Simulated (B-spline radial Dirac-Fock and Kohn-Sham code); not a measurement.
## Auger decay of the N1 hole in Ac⁺

System: actinium as Ac⁺, [Rn] 5f1 7s1 (an excited configuration).

Input file task.json (cfg lists n, l and occupation; rrms is the nuclear radius in fm):

```json
{"items": [{
  "Z": 89,
  "q": 1,
  "cfg": [[1, 0, 2], [2, 0, 2], [2, 1, 6], [3, 0, 2], [3, 1, 6], [3, 2, 10], [4, 0, 2], [4, 1, 6], [4, 2, 10], [4, 3, 14], [5, 0, 2], [5, 1, 6], [5, 2, 10], [5, 3, 1], [6, 0, 2], [6, 1, 6], [7, 0, 1]],
  "A": 227,
  "rrms": 5.6697,
  "do": ["binding", "quiet", "decay"],
  "holes": ["K", "L1", "L2", "L3", "M1", "M2", "M3", "M4", "M5", "N1", "N2", "N3", "N4", "N5", "N6", "N7"]
}]}
```

Launch: `python xray_run.py task.json out`

Level of theory: independent-particle rates on relativistic LDA orbitals of the hole state (multipoles up to L = 3, Coulomb Auger matrix elements, transition energies from Dirac-Fock); a radial B-spline solver. Kinetic energies are configuration averages from the vacuum level; the two-hole energies are estimated from single-hole states.

```csv
transition,kinetic energy (eV),width (meV),share (%)
N1-N3O1,35.89,849,6.1
N1-N2O4,42.72,1280,9.2
N1-N2O5,49.03,2000,14.4
N1-N2P1,–,170,1.2
N1-N3O2,96.77,1010,7.3
N1-N2P2,110.8,135,1.0
N1-N2P3,118.2,198,1.4
N1-N3O3,141.2,960,6.9
N1-N3O4,233.7,836,6.0
N1-N3O5,240.4,1040,7.5
N1-N3P1,–,153,1.1
N1-N4O1,284.9,320,2.3
N1-N3P2,301.8,151,1.1
N1-N3P3,309.5,142,1.0
N1-N5O1,320.4,447,3.2
N1-N5O2,381.4,176,1.3
N1-N5O3,425.6,138,1.0
N1-N6N6,599.5,166,1.2
N1-N6N7,607.1,317,2.3
N1-N7N7,616.7,274,2.0
N1-N6O1,649.1,375,2.7
N1-N7O1,657.7,486,3.5
N1-N6O3,754.2,224,1.6
N1-N7O3,762.8,234,1.7
```

A dash stands for an energy that rests on an unreliable hole state.

Coster-Kronig rates are the weakest part of this model and often come out 1.5 to 2.5 times too large. The listed channels hold 87 % of the non-radiative rate. Summed by principal shells, of 13.9 eV in all: NNO 79.5 %, NNP 9.3 %, NNN 8.2 %, NOO 2.2 %, NOP 0.4 %, NNQ 0.3 %.

Values without a named source are computed, but for edge energies of neutral atoms, which are taken from tables.
